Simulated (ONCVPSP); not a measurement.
**LDA (Perdew-Zunger) ONCV dataset for Tl (Z = 81), scalar-relativistic all-electron reference.**

ONCVPSP 4.0.1 input, shortened (lines: element, Z, core and valence counts, functional; n l f; lmax; l rc ep ncon nbas qcut; lloc lpopt rc5 dvloc0; l nproj debl; icmod fcfact rcfact), LDA (Perdew-Zunger), scalar-relativistic:

```
  Tl 81.00   10    4        3      upf
    1    0    2.00
    2    0    2.00
    2    1    6.00
    3    0    2.00
    3    1    6.00
    3    2   10.00
    4    0    2.00
    4    1    6.00
    4    2   10.00
    4    3   14.00
    5    0    2.00
    5    1    6.00
    5    2   10.00
    6    0    1.00
    3
    0    1.60    0.00    4    8    9.10
    1    1.35    0.00    5   10   10.20
    2    0.45    0.00    4    7   24.00
    3    1.30    0.29    4    7    9.00
    4    5    0.40    3.00
    0    2    1.90
    1    2    3.10
    2    2    3.80
    3    2    3.10
    1    0.25    0.00
```

Problem. Does this generation succeed?

Solution. No. ONCVPSP 4.0.1 stopped with "oncvpsp: lschvkbb ERROR 3 2 100": the bound-state solver with the separable projectors failed. The 5d radius of 0.45 bohr lies inside the outermost node of the all-electron wave at 0.53 bohr.

Cost: the ONCVPSP run behind this lasted 3 s of wall time on one thread (processor not recorded).
